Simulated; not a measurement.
`[GeH3][SiH]1BO1` + `BNC=C` → `B[N]([GeH3])C=C` + `B1O[SiH2]1`  (cleavage of the Ge–Si bond)

Gas-phase electronic energies from the program, PBE0-D4/def2-TZVP geometries. CBS: MP2 limit from def2 TZ/QZ plus the TZ coupled-cluster correction, frozen cores. Functionals use def2-TZVPP. B3LYP here is the variant with VWN-RPA as its local correlation; programs differ in this. For Ge outer-core shells are correlated without core-valence functions, which leaves a few kJ/mol of doubt a bond. Scalar relativity is left out up to krypton. Each species was taken in one conformer, which may not be the lowest.

Q: Is it downhill or uphill in electronic energy at CCSD(T)/CBS, and by how much? (Estimate.)

A: Computed: Uphill: ΔE = +19.5 kJ/mol.

Q: What do these levels give: B3LYP-D4, ωB97X-V, B2PLYP, PBE, r2SCAN, CCSD/def2-TZVPP, CCSD(T)/def2-TZVPP, HF/def2-QZVPP, MP2/def2-QZVPP, SCS-MP2/def2-QZVPP, HF/CBS(def2), MP2/CBS(def2)? (An estimate is asked.)

A: Computed: B3LYP-D4 27.9, ωB97X-V 23.2, B2PLYP 24.8, PBE 45.0, r2SCAN 34.5, CCSD/def2-TZVPP 17.4, CCSD(T)/def2-TZVPP 16.6, HF/def2-QZVPP 18.7, MP2/def2-QZVPP 11.9, SCS-MP2/def2-QZVPP 10.8, HF/CBS(def2) 18.6, MP2/CBS(def2) 13.4 kJ/mol.

Largest T1 diagnostic among the species: 0.017.

The D4 term adds −7.4 kJ/mol with B3LYP and −3.9 kJ/mol with PBE0; it sums over pairs of atoms, weighted by their polarisabilities, and B3LYP, whose exchange is more repulsive, gets the larger term. From PBE to PBE0 (25 % exact exchange), in def2-TZVPP and without D4, ΔE moves by −4.6 kJ/mol.

Wall-clock times of runs on species here (6 to 13 atoms): PBE0-D4/def2-TZVPP single point (4 runs), 0.95 to 9 s each on 2 to 4 threads, plus one NVIDIA H100 GPU for one of the runs; PBE0-D4/def2-TZVP vibrational analysis (3 runs), 34 to 56 s each on 2 to 4 threads. They ran on various AMD EPYC and Arm Neoverse processors. The hosts and some GPUs were shared with other jobs. The program was a development build.
